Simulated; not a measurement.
Consider the formal hydrolysis of the Al–C bond: `[OH][Al]([F])[CH2][SeH]` + H₂O → `[OH][Al]([OH])[F]` + `C[SeH]`.

Computed with an electronic-structure code on PBE0-D4/def2-TZVP structures; ΔE is electronic, products minus reactants. CCSD(T)/CBS adds triple-zeta CCSD(T) − MP2 to the extrapolated MP2 energy (def2 sets, frozen cores). This one scheme is used for every species. DFT in def2-TZVPP. B3LYP here is the variant with VWN-RPA as its local correlation; programs differ in this. For Se outer-core shells are correlated without core-valence functions, which leaves a few kJ/mol of doubt a bond. Scalar relativity is left out up to krypton. Each species was taken in one conformer, which may not be the lowest. Close contacts that the SMILES don't draw, and that count in the energies: Se···Al 2.74 Å in `[OH][Al]([F])[CH2][SeH]`.

`[OH][Al]([F])[CH2][SeH]`:

Cartesian coordinates in Å:
```
O 1.031 -1.457 0.887
Al -0.327 -0.465 0.707
F -1.793 -0.926 1.313
C -0.135 1.264 -0.112
Se -0.451 0.394 -1.890
H 0.989 -2.354 1.212
H -0.983 1.939 0.003
H 0.789 1.833 -0.156
H 0.879 -0.228 -1.963
```

H₂O:

Z-matrix (Å, degrees):
```
O
H 1 0.960
H 1 0.960 2 105.1
```

`[OH][Al]([OH])[F]`:

Cartesian coordinates in Å:
```
O -1.557 -0.009 -0.390
Al 0.056 -0.133 0.060
O 1.052 1.204 -0.147
F 0.650 -1.535 0.690
H -2.178 -0.730 -0.300
H 1.978 1.203 0.088
```

`C[SeH]`:

Cartesian coordinates in Å:
```
C 0.212 -0.469 -0.183
Se -0.737 0.665 1.087
H -0.314 -0.500 -1.134
H 0.223 -1.466 0.255
H 1.234 -0.122 -0.316
H -0.617 1.893 0.291
```

```json
{"level": "B3LYP-D4", "ΔE (kcal/mol)": "-29.1"}
{"level": "PBE-QIDH", "ΔE (kcal/mol)": "-28.1"}
{"level": "r2SCAN", "ΔE (kcal/mol)": "-28.1"}
{"level": "MP2/CBS(def2)", "ΔE (kcal/mol)": "-27.9"}
```

What does CCSD(T)/CBS give? (Estimate.)

The program gave: -27.5 kcal/mol. The listed levels differ from it by -1.6, -0.6, -0.6, -0.4 kcal/mol.

Largest T1 diagnostic among the species: 0.012.

Leaving LDA and LC-ωPBE aside and taking each functional with its dispersion term where it has one, the values, not all of them listed here, spread over 5.3 kcal/mol, from CAM-B3LYP-D4 to PBE-D4. LDA lies +1.4 kcal/mol from PBE without D4. From BLYP to BHLYP (50 % exact exchange), in def2-TZVPP and without D4, ΔE moves by −1.3 kcal/mol.

CCSD(T)/CBS has its own doubt, a few kJ/mol and more with outer-core shells, so smaller differences from it don't rank the levels.

Wall times of runs on species here (3 to 9 atoms): PBE-D4/def2-TZVPP single point (4 runs), 0.25 to 2.8 s each on 2 to 4 threads; PBE0-D4/def2-TZVPP single point (4 runs), 0.2 to 3.9 s each on 2 to 4 threads; B3LYP-D4/def2-TZVPP single point (4 runs), 0.25 to 6.5 s each on 2 to 4 threads; LC-wPBE/def2-TZVPP single point, 3.3 s on 4 threads; CCSD(T)/def2-TZVPP single point (4 runs), 0.3 s to 3.6 min each on 2 to 4 threads; PBE0-D4/def2-TZVP vibrational analysis (4 runs), 0.8 s to 2.6 min each on 2 to 4 threads. The processor was Arm Neoverse V1 (where recorded). Some hosts were shared, and the program was a development build.
